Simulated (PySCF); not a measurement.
# Dipole moment and polarisability of Ni(AsH3)2(CO)2

Species: Ni(AsH3)2(CO)2, C2H6As2NiO2 (singlet state).
Cartesian coordinates in Å at the PBE0-D3(BJ)/def2-SVP level; atoms count from 1:
```
atom  x, y, z in Å
Ni1   -0.5682    0.0287   -0.3937
As2   -0.4806   -0.0599    1.8924
H3     0.2165   -1.1839    2.6430
H4    -1.7601   -0.1370    2.7072
H5     0.1383    1.0468    2.7316
As6    1.6226    0.0090   -1.0464
H7     2.5568   -1.1473   -0.7264
H8     2.6186    1.0839   -0.6406
H9     1.9767    0.0561   -2.5218
C10   -1.3041    1.5522   -0.9031
O11   -1.8093    2.5122   -1.2724
C12   -1.3329   -1.4417   -1.0071
O13   -1.8438   -2.3712   -1.4407
```

Level: B3LYP/def2-SVPD (PySCF), static field, nuclei fixed, core orbitals frozen in the response. The polarisability tensor in these axes (au):

```
x   130.73  -0.29  -3.12
y    -0.29 125.10  -0.27
z    -3.12  -0.27 133.49
```

**Question.** What are the eigenvalues, a third of the trace, and Δα (Δα² = ½Σ(αi − αj)² over the three pairs)?

**Answer.** Principal values 125.06, 128.74 and 135.53 au; mean 129.77 au = 19.23 Å³ = 21.40 × 10⁻⁴⁰ C²·m²/J; Δα = 9.20 au (7 % of the mean).

**Question.** What is the dipole moment, and where does it point?

**Answer.** (2.65, -0.12, 1.94) D, 3.29 D in size, pointing from the negative to the positive side. Measured along this direction, the outermost atoms are O11 and O13 at the negative end and H3, H8, H5 and H7 at the positive end.

**Question.** Refractivity n − 1 of an ideal gas of it at 350 K and 1 atm, from the electronic α?

**Answer.** N = p/kT = 2.0968 × 10¹⁹ cm⁻³, so n − 1 = 2π × N × 19.23 × 10⁻²⁴ cm³ = 2534 × 10⁻⁶ at long wavelengths.

**Question.** Along which axes do the principal values lie, and how far do the nuclei extend along each?

**Answer.** Largest value along (-0.55, -0.01, 0.84), where the nuclei span 6.42 Å; middle along (0.83, -0.11, 0.54), 4.33 Å; least along (0.09, 0.99, 0.06), 4.87 Å. The strongest response lies along the longest span, while the other two are in reverse order.

**Question.** Rayleigh depolarisation ratio (linearly polarised light, static tensor)?

**Answer.** ρ = 3Δα²/(45ᾱ² + 4Δα²) = 253.7/(757867 + 338.3) = 0.000335.

**Question.** Find the Langevin capture rate constant for NO+ (29.998 u) meeting this molecule (269.815 u), k = 2.342 × 10⁻⁹ cm³/s × √(α in Å³ / reduced mass in u).

**Answer.** The reduced mass is 27.00 u, so k = 1.98 × 10⁻⁹ cm³/s. The formula leaves out the permanent dipole, which adds to the capture rate.

**Question.** How large is μ²/3kT at 400 K beside α?

**Answer.** In Gaussian units μ²/3kT = 65.43 Å³ against 19.23 Å³, a ratio of 3.40; the Debye molar polarisation (4π/3)N_A(α + μ²/3kT) is 213.5 cm³/mol, leaving out the vibrational part.

Isolated species at its PBE0-D3(BJ)/def2-SVP geometry, gas phase. The calculation is non-relativistic, for arsenic too.

The TDDFT B3LYP/def2-SVPD run behind this (13 atoms in its input) took 58 s of wall time on one thread of AMD EPYC 9B45, with a peak memory of 1.2 GiB. The host was shared with other jobs.
